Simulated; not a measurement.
All-electron atom: neutral promethium in [Kr] 4d10 4f5 5s1 5p6 6s2 6p1 (not the ground configuration).

Method: scalar-relativistic Kohn-Sham, PBE, spin-polarised, spherical densities, finite nucleus; open shells are filled with parallel spins first (spin-orbit coupling, left out, can overturn this in heavy ions); Fermi nuclear charge, rms radius 4.962 fm; computed with a radial shooting solver on a logarithmic mesh with Libxc functionals.

Energy parts (Ry):
part                       energy
total                 -20037.2264
kinetic                21369.0699
electron-nucleus      -48694.0346
Hartree                 7744.9013
exchange-correlation    -457.1630

Orbitals (lengths in bohr, moments of r in powers of bohr; r(90%) holds 90 % of the orbital's charge):
orbital  occ.  eigenvalue (Ry)  r(90%)   <1/r>      <r^2>
1s up       1        -3309.224  0.0419   67.42  0.0007317
1s down     1        -3309.217  0.0419   67.42  0.0007317
2s up       1        -538.4249   0.153   15.59    0.01156
2s down     1        -538.4191   0.153   15.59    0.01156
2p up       3        -480.9103   0.142   14.67   0.009261
2p down     3        -480.9046   0.142   14.67   0.009260
3s up       1        -117.7894   0.382   5.693    0.07758
3s down     1        -117.6744   0.382   5.697    0.07748
3p up       3        -99.72557   0.387   5.373    0.07765
3p down     3        -99.61089   0.387   5.378    0.07753
3d up       5        -74.94997   0.369   5.099    0.06572
3d down     5        -74.86052   0.368   5.104    0.06557
4s up       1        -23.89784   0.852   2.385     0.3972
4s down     1        -23.60047   0.851   2.386     0.3967
4p up       3        -17.97447   0.914   2.196     0.4490
4p down     3        -17.67466   0.913   2.197     0.4481
4d up       5         -9.60680    1.04   1.922     0.5507
4d down     5         -9.30040    1.03   1.924     0.5497
5s up       1         -3.59992    2.03  0.9367      2.242
5s down     0         -3.34785    2.07  0.9195      2.319
5p up       3         -2.12841    2.38  0.8006      3.017
5p down     3         -1.92798    2.45  0.7774      3.181
4f up       5         -0.71711    1.69   1.346      1.270
4f down     0         -0.42468    1.82   1.315      1.453
6s up       1         -0.40372    5.66  0.3227      17.10
6s down     1         -0.34823    5.79  0.3186      17.75
6p up       1         -0.17887    7.49  0.2451      29.27
6p down     0         -0.12943    7.86  0.2369      31.93

The highest occupied level is 6p up at -2.434 eV. The configuration is held as typed, so some empty levels lie below it. The density falls to 0.001 e/bohr^3 at r = 5.63 bohr.

Timing: the calculation behind this took 0.26 s (wall time) on one thread of AMD EPYC 7R43. The host was shared with other jobs, which can slow a run.
